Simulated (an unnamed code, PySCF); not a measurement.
Ga(H)2(OH)(AsH3) (AsGaH6O), SMILES [AsH3].[OH][GaH2] (of its parts, which are bonded in the computed structure), neutral, multiplicity 1. Atoms are numbered in the order given.

```xyz
9

Ga    -0.9162    -0.1687     0.9274
H     -0.2976    -1.2058     1.9356
H     -2.2153    -0.3564     0.0744
O     -0.4331     1.5736     1.1168
H      0.2113     1.7174     1.8163
As     0.9055    -0.2249    -1.1091
H      2.2768     0.2584    -0.6922
H      0.6251     0.8912    -2.0876
H      1.3867    -1.2406    -2.1297
```
Charge 0, spin multiplicity 1.

Geometry optimised at PBE0-D3(BJ)/def2-SVP. The structure was generated by enumeration; whether it is a known compound was not checked.

Vertical ionisation energy (IE) and electron affinity (EA) in eV. Rows of orbital energies are one-electron estimates. Where ΔSCF, EOM or ADC give a negative EA the extra electron is unbound and the value depends on the basis.

| level | IE | EA |
|---|---|---|
| −ε(HOMO), −ε(LUMO), HF/def2-TZVP (PySCF) | 10.90 | -2.67 |
| −ε(HOMO), −ε(LUMO), PBE/def2-TZVP (PySCF) | 6.31 | 0.96 |
| ΔSCF, PBE0/def2-SVPD (unnamed code), final states of multiplicity 2 and 2 | 9.75 | -0.94 |
| ΔSCF, PBE/def2-SVPD (unnamed code), final states of multiplicity 2 and 2 | 9.41 | -0.77 |

Q: What vertical singlet–triplet gap does ΔSCF give with PBE0/def2-SVPD (unnamed code) and with PBE/def2-SVPD (unnamed code)? (Estimate from the structure and the level; the computed values follow.)

A: 5.79 and 5.40 eV (triplet above singlet where positive).
